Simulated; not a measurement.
Task: Coulomb parameter of the 4f shell of the terbium ion Tb3+ in the model configuration [Xe] 4f6.5 6p1.5, as a second difference U = [E(n + 1) + E(n - 1) - 2 E(n)] / (1)^2 with all orbitals relaxed. "Bare": the charge of the atom changes with n. "Screened": the 6p shell takes up the change at fixed total charge, which measures U(4f,4f) + U(6p,6p) - 2 U(4f,6p). Method: scalar-relativistic Kohn-Sham, PBE, spin-unpolarised, spherical densities, point nucleus; computed with a radial shooting solver on a logarithmic mesh with Libxc functionals. Estimate both.

Result: U(bare) = 20.905 eV, U(screened by 6p) = 10.420 eV, against the Slater integral F0(4f,4f) = 32.843 eV with frozen orbitals.

Run times: 5 timed runs behind this took 0.15 to 0.17 s of wall time each (median 0.16 s), on one thread (processor not recorded).
